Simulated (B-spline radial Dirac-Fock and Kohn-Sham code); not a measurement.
**X-ray form factors of seaborgium in several charge states**

Calculated with a B-spline atomic structure program, using configuration-average Dirac-Fock orbitals.

Configurations: Sg³⁰⁺ [Xe] 4f14 5d8; Sg³²⁺ [Xe] 4f14 5d6; Sg³⁴⁺ [Xe] 4f14 5d4. The first column is f₀ of Sg³⁰⁺, the others are differences from it.

```
s (Å⁻¹)   Sg³⁰⁺  Δ Sg³²⁺  Δ Sg³⁴⁺
      0  76.000   -2.000   -4.000
   0.05  75.838   -1.983   -3.967
    0.1  75.356   -1.933   -3.870
   0.15  74.566   -1.852   -3.712
    0.2  73.486   -1.744   -3.500
   0.25  72.142   -1.612   -3.241
    0.3  70.564   -1.461   -2.944
   0.35  68.787   -1.296   -2.622
    0.4  66.846   -1.124   -2.283
   0.45  64.779   -0.951   -1.939
    0.5  62.625   -0.780   -1.601
    0.6  58.194   -0.466   -0.974
    0.7  53.802   -0.210   -0.458
    0.8  49.636   -0.025   -0.080
    0.9  45.813   +0.087   +0.154
      1  42.382   +0.136   +0.263
    1.1  39.343   +0.137   +0.275
    1.2  36.659   +0.108   +0.224
    1.4  32.142   +0.018   +0.046
    1.6  28.424   -0.053   -0.101
```
